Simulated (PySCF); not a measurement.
# Converging PAt in the basis (CCSD(T))

PySCF, UHF reference; triplet, unpaired electrons π ↑↑; De to P + At without counterpoise correction. Frozen cores follow the default of each basis and core potential.

```tsv
basis	relativity	functions	Re (Å)	ωe (cm⁻¹)	De (eV)	frozen orbitals
def2-SVP	scalar-relativistic core potentials	44	2.556	306	1.54	9
cc-pV(D+d)Z/cc-pVDZ-PP	scalar-relativistic core potentials	46	2.545	312	1.56	9
x2c-TZVPPall	spin-free X2C	125	2.490	336	1.98	39
```

(1) How does each smaller set differ from the one with most functions, x2c-TZVPPall?

Correlated steps freeze the inner cores (9 to 39 orbitals); shallow outer-core shells are correlated. Correlated levels converge slowly with the basis: in double zeta they bind strong bonds too weakly, by up to about 1 eV, and carry superposition errors of some tenths. Spin–orbit coupling is left out, which matters for elements this heavy, above all for dissociation energies. The state was picked by a PBE0 search and need not be the measured ground state.

Answers

(1) def2-SVP: +6.6 pm, -8.9 % in ωe, -0.44 eV in De; cc-pV(D+d)Z/cc-pVDZ-PP: +5.5 pm, -7.1 % in ωe, -0.42 eV in De. All at CCSD(T); the set with most functions is neither the basis-set limit nor always the best. The rows treat relativity differently, so the differences are not basis effects alone.
